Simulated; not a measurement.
Problem. These are the eigenvalues of the occupied orbitals of an atom or ion with whole-number occupations (Ry). Calculated with a radial shooting solver on a logarithmic mesh with Libxc functionals: Dirac Kohn-Sham, PBE, spin-unpolarised, spherical densities, finite nucleus; Fermi nuclear charge, rms radius of each element as measured or else 0.836 A^(1/3) + 0.57 fm.

orbital  eigenvalue
1s1/2     -8237.710
2s1/2     -1670.564
2p1/2     -1617.646
2p3/2     -1365.219
3s1/2     -546.6945
3p1/2     -522.9044
3p3/2     -463.6951
3d3/2     -426.0247
3d5/2     -413.7954
4s1/2     -247.0206
4p1/2     -236.4011
4p3/2     -217.4287
4d3/2     -200.8960
4d5/2     -197.0010
7p1/2     -61.11199
7p3/2     -58.61663

Which element is it, and in what charge state? The configuration may be excited. Open shells, if any, are shared by 2j + 1.

Solution. Z = 90, thorium, charge +48: Th48+ in [Kr] 4d5 7p1. The list shows which subshells hold electrons but not how many an open one holds; the 1s level, -4118.9 hartree, gives Z - s = 90.8 by -(Z - s)^2/2, which with screening and relativity narrows Z to a few neighbours, and the depths of the outer levels then fix element, charge and occupations together.

The calculation behind this took 0.1 s on one thread (processor not recorded).
